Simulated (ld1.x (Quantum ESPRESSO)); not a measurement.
## Scattering properties, PAW potential for thulium

- Element: thulium
- Generator: ld1.x (Quantum ESPRESSO) 7.5
- Type: PAW
- Functional: LDA (PZ)
- Relativity: scalar-relativistic
- Frozen core: [Kr] 4d10 5s2
- Valence charge: 21
- Reference configuration: 4f13 5p6 5d0 6s1 6p0 (charge +1)
- Partial waves: 6s (bound): rcut 2.60, rcutus 3.25 bohr; 6s channel at 0.8 Ry: rcut 2.60, rcutus 3.25 bohr; 5p (bound): rcut 1.70, rcutus 1.80 bohr; 6p (bound, empty): rcut 1.70, rcutus 1.80 bohr; 5d (bound, empty): rcut 2.40, rcutus 3.05 bohr; 5d channel at 0.1 Ry: rcut 2.40, rcutus 3.05 bohr; 4f (bound): rcut 1.05, rcutus 1.15 bohr; 4f channel at 0.05 Ry: rcut 1.05, rcutus 1.15 bohr
- Local potential: all-electron potential smoothed inside 1.00 bohr (lloc = -1)
- Core correction: a·sin(br)/r model core, default radius (core density twice the valence density)
- Augmentation charge: BG, radius 1.00 bohr

The phase is arctan(r·u′/u) with u = r·R(r), unwrapped; energies in Ry, scanned from -4 to 5 Ry. A pole is an energy at which the radial function vanishes at the test radius. The pseudo phase is shifted by a multiple of π to meet the all-electron one at the reference energy, and phase errors are pseudo minus all-electron; the curves can meet again beyond the range given. Levels narrower than the energy grid can be missing from the lists of poles.

| channel | radius (bohr) | reference energy (Ry) | poles, all-electron | poles, pseudo | unbroken range about the reference energy with phases within 0.05 rad | phase error 1 Ry above the reference energy (rad) |
| --- | --- | --- | --- | --- | --- | --- |
| s | 3.57 | -0.69 | 0.31 | 0.31 | the whole range | -0.000 |
| p | 3.57 | -0.42 | -2.46, 1.26 | -2.46, 1.25 | below 3.1 | -0.001 |
| d | 3.57 | -0.50 | -0.17, 3.05 | -0.17, 1.65, 4.87 | below 0.8 | -0.003 |
| f | 3.57 | -0.74 | -0.72, 1.93 | -0.72, 1.93 | the whole range | -0.000 |

The ghost test of this file was not conclusive. Its overlap operator is not positive definite in a basis up to 400 Ry (lowest eigenvalue s -0.68, p -1.53), so the file is unfit for use: the generalised eigenproblem breaks down once the basis is large enough, and its test numbers describe a broken file.

Phases in the p channel:

```tsv
E (Ry)	all-electron	pseudo
-4.00	1.412	1.412
-3.52	1.397	1.397
-3.04	1.373	1.373
-2.56	1.204	1.204
-2.08	-1.785	-1.785
-1.60	-1.846	-1.846
-1.12	-1.948	-1.947
-0.64	-2.225	-2.223
-0.16	-3.524	-3.524
0.32	-4.419	-4.420
0.80	-4.623	-4.623
1.28	-4.716	-4.717
1.76	-4.783	-4.785
2.24	-4.854	-4.858
2.72	-4.966	-4.978
3.20	-5.286	-5.355
3.68	-6.849	-7.034
4.16	-7.541	-7.581
4.64	-7.696	-7.717
```

Time and hardware: the calculation behind this took 1.8 s of wall time on one thread (processor not recorded).
